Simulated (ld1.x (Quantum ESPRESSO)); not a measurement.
## An odd input for ld1.x (Quantum ESPRESSO) 7.5 (neptunium)

Command:

```bash
ld1.x < Np.in > Np.out
```

Input:

```
&input
   title='Np', zed=93., rel=2, dft='PBE', iswitch=3,
   config='[Rn] 5f4 6d1 7s1 7p1', rel_dist='average',
   nld=7, rlderiv=4.10, eminld=-6.0, emaxld=5.0, deld=0.02
 /
 &inputp
   pseudotype=3, tm=.true., lloc=-2, rcloc=3.45,
   nlcc=.true., rcore=1.95,
   file_pseudopw='Np.UPF', file_wfcaegen='ae.wfc', file_wfcncgen='nc.wfc', file_beta='beta', file_chi='chi', file_wfcusgen='us.wfc'
 /
8
6S  1  0   2.00   0.00  1.80  2.20  0.0
7S  2  0   1.00   0.00  1.80  2.20  0.0
6P  2  1   7.00   0.00  2.30  2.70  0.0
7P  3  1   1.00   0.00  2.30  2.70  0.0
6D  3  2   1.00   0.00  3.15  3.80  0.0
6D  3  2   0.00   2.95  3.15  3.80  0.0
5F  4  3   4.00   0.00  1.55  2.00  0.0
5F  4  3   0.00  -0.05  1.55  2.00  0.0
 &test
   configts(1)='5f4 6s2 6p6 6d1 7s1 7p1'
 /
```

Output:

```
Program LD1 v.7.5

 %%%%%%%%%%%%%%%%%%%%%%%%%%%%%%%%%%%%%%%%%%%%%%%%%%%%%%%%%%%%%%%%%%%%%%%%%%%%%%
     Error in routine read_psconfig (3):
     ps-label wrong?
 %%%%%%%%%%%%%%%%%%%%%%%%%%%%%%%%%%%%%%%%%%%%%%%%%%%%%%%%%%%%%%%%%%%%%%%%%%%%%%

     stopping ...
```

Task: This input was made by a single change from one that runs to its end. What was changed?

Result: The change: occupation of 6P in the list raised by one against config. The program refuses the input: "read_psconfig: ps-label wrong?".
